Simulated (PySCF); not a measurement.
Task: Write Cartesian coordinates for `FC(F)/C=C\[C@@H]1CO1` as optimised with GFN2-xTB.

Result: 
```xyz
14
C5H6F2O angstrom
F      2.8194    0.6160    0.9860
C      1.5536    0.6304    0.5004
F      1.5097    1.6729   -0.3833
C      1.2546   -0.6594   -0.2024
C      0.0475   -1.1781   -0.3863
C     -1.2554   -0.6420    0.0643
C     -1.7158    0.7111   -0.2983
O     -1.3199    0.3957    1.0007
H      0.8686    0.8666    1.3262
H      2.1289   -1.1546   -0.5995
H     -0.0404   -2.1095   -0.9288
H     -2.0245   -1.4021    0.1872
H     -1.0507    1.3659   -0.8488
H     -2.7761    0.8867   -0.4394
```

Any rigid rotation of these coordinates is as good. Atoms count from 1 in this order. The 4 C–C bonds span 1.327 Å (C4=C5, drawn double) to 1.499 Å (C2–C4, drawn single), a spread of 0.172 Å. Of the pairs four or more bonds apart, O8···H9 is among the closest relative to their van der Waals radii: 2.26 Å, 83 % of the sum of Bondi's values. The 3-membered ring C6–C7–O8 has internal angles of 58.0° to 63.7°.

Bonds between heavy atoms (Å): F1–C2 1.356, C2–F3 1.367, C2–C4 1.499, C4=C5 1.327, C5–C6 1.479, C6–C7 1.475, C7–O8 1.394, C6–O8 1.399.

Computed geometry: GFN2-xTB, gas phase.

Point group: C1 (no symmetry element, even within 0.4 Å). Stationary, but not proved a minimum. One conformer, not necessarily the lowest (F1–C2–C4–C5 155°, C4–C5–C6–C7 56°).

Cost: the PBE0/pcSseg-1 NMR shielding run behind this (14 atoms in its input) took 16 s (wall time) on one thread (processor not recorded).
